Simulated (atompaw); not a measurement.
# PBE PAW (atompaw) dataset for Al (Z = 13), scalar-relativistic all-electron reference.

Input for atompaw 4.2.0.5:

```
Al 13
GGA-PBE scalarrelativistic loggrid 1500 logderivrange -3 5 201
3 3 0 0 0 0
3 1 1
0 0 0
c
c
v
c
v
1
2.15 2.05 2.00 1.75
y
-0.25
n
y
0.2
n
custom rrkj gramschmidtortho besselshape
2 1 troulliermartins
1.50
1.50
2.15
2.15
PWSCFOUT
UPFDX 0.0125d0 UPFXMIN -7.d0 UPFZMESH 13.d0
END
```

Command:

```bash
atompaw < Al.input > Al.log
```

Resulting log (summary file):

```
[... start of the log left out ...]
   3  1      1.0000000E+00 -1.9933563E-01

 Total energy
   Total                    :     -485.36937290458991
   Valence                  :      -39.22637731770865

 PAW parameters:
       lmax =            1
         rc =    2.1618460066300975
        irc =         1041
   rc_shape =    2.0621498754188852
    rc_vloc =    2.0140389085132249
    rc_core =    1.7618529891106398
   Vloc: Norm-conserving Troullier-Martins with l= 2;e=   1.0000E+00
   Projector type: RRKJ pseudization + Gram-Schmidt ortho.
   Bessel compensation charge shape zeroed at   2.0621E+00

 Number of basis functions     4
 No.   n  nodes  l      Energy         Cp coeff         Occ
  1    3    2    0   -0.5698284E+00  0.1000000E+01  0.2000000E+01
  2  999    3    0   -0.2500000E+00  0.1848758E+01  0.0000000E+00
  3    3    1    1   -0.1993356E+00  0.1000000E+01  0.1000000E+01
  4  999    2    1    0.2000000E+00  0.1713452E-02  0.0000000E+00

 Eigenvalues of overlap operator (in the basis of projectors):
    1       -2.37910430E-02
    2        6.22586762E-01
    3        1.30547037E+01
    4        2.77011227E+01

The overlap operator has at least one negative eigenvalue!
It might be not positive definite...
Program is stopping.
This probably means that your projectors are too similar
or that your PAW basis is incomplete.
Advice: try to change your input parameters (f.i. : reference energies).
```

The run stopped because the overlap operator built from these waves and projectors is not positive definite.

The run took about 1.3 s on one core of a shared server CPU.
